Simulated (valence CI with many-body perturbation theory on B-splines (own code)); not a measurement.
## Sensitivity of CI+MBPT for Mt LXXVII

Calculated by configuration interaction combined with many-body perturbation theory (CI+MBPT): five valence electrons over a frozen Dirac-Fock core [Ar] 3d10, a basis of 6 s, 6 p, 5 d, 3 f, 1 g functions for each j, with the one-electron correlation potential Σ1 (screened to all orders), the two-electron term Σ2, the three-electron term Σ3, Breit, model QED; selected single and double excitations, second order for the rest, scaled by the run's own slope (own B-spline code, finite nucleus).

No measured spectrum was set against this ion. As an estimate, large intervals hold to a few tenths of a per cent, small ones and those within an open d or f shell to about a per cent. Among the levels kept, up to 470 cm⁻¹ of a level comes from second order outside the variational space, and about a tenth of that is noise between levels of different J, which matters for small intervals.

The reference run has the lowest level (4s^2 4p1/2^2 4p3/2) J=3/2 and an ionisation energy of 6128.59 eV. Its largest variational space holds 10000 state functions.

Levels are named by their leading jj configuration (3d3/2^4 stands for four electrons in 3d with j = 3/2), which in mixed levels can hold well under half, so a name can repeat and another be missing. Letters in brackets count levels of one name in rising energy.

| Level | Reference (cm⁻¹) | Shift (cm⁻¹) |
| --- | --- | --- |
| (4s^2 4p1/2^2 4d3/2) J=3/2 | 2312000 | -257 |
| (4s^2 4p1/2^2 4d5/2) J=5/2 | 3619530 | -541 |
| (4s^2 4p1/2^2 4f5/2) J=5/2 | 6087230 | -1376 |
| (4s^2 4p1/2 4p3/2^2) J=3/2 | 6424980 | -899 |
| (4s^2 4p1/2 4p3/2^2) J=5/2 | 6498070 | -907 |
| (4s^2 4p1/2^2 4f7/2) J=7/2 | 6509430 | -1455 |
| (4s^2 4p1/2 4p3/2^2) J=1/2 | 6591420 | -905 |
| (4s 4p1/2^2 4p3/2^2) J=5/2 | 8073610 | -359 |
| (4s 4p1/2^2 4p3/2^2) J=1/2 | 8287130 | -379 |
| (4s 4p1/2^2 4p3/2^2) J=3/2 | 8299370 | -409 |
| (4s^2 4p1/2 4p3/2 4d3/2) J=5/2 [a] | 8716940 | -1146 |
| (4s^2 4p1/2 4p3/2 4d3/2) J=3/2 [a] | 8732130 | -1133 |

The ionisation energy moves by -0.23 eV.

Problem. Which of these changes was made?
A. cutoff of virtual states (hartree) 23762 → 1093.5
B. logarithmic knot step 0.27 → 0.4
C. core polarisation of operators on → off
D. cutoff of virtual states (hartree) 23762 → 364000

Solution. A. cutoff of virtual states (hartree) 23762 → 1093.5.

Cost: 5 timed runs behind this needed 25 to 32 s of wall time each (median 28 s), on one thread of Arm Neoverse V2. The hosts were shared, so the times are rough.
